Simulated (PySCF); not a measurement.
# Finite-field polarisability of Cl²⁺ (chlorine, charge +2)

[Ne] 3s2 3p3, high-spin 4S determinant. All numbers are calculated (PySCF 2.14, no relativity, point nucleus, in aug-cc-pV(T+d)Z with one added diffuse shell each of s, p, d, f type (7s6p5d3f, 71 functions)). Frozen: [Ne]. Energy changes in a uniform field (μhartree):

| axis | F (au) | HF | MP2 | CCSD | CCSD(T) |
| --- | --- | --- | --- | --- | --- |
| x | 0.0058 | -100.486 | -96.851 | -96.502 | -96.386 |
| x | 0.0116 | -401.979 | -387.445 | -386.055 | -385.593 |

Q: Derive α along x at CCSD(T) from the two fields.

A: With ΔE = −αF²/2 − γF⁴/24, α = −(16 ΔE(F) − ΔE(2F))/(6F²) = 5.730 bohr³.

Q: And the mean polarisability at each level?

A: HF 5.974, MP2 5.758, CCSD 5.737, CCSD(T) 5.730 bohr³.

The same two fields give the second hyperpolarisability, to two digits from the fit; its basis error is larger: HF 60, MP2 73, CCSD 83, CCSD(T) 85 au.
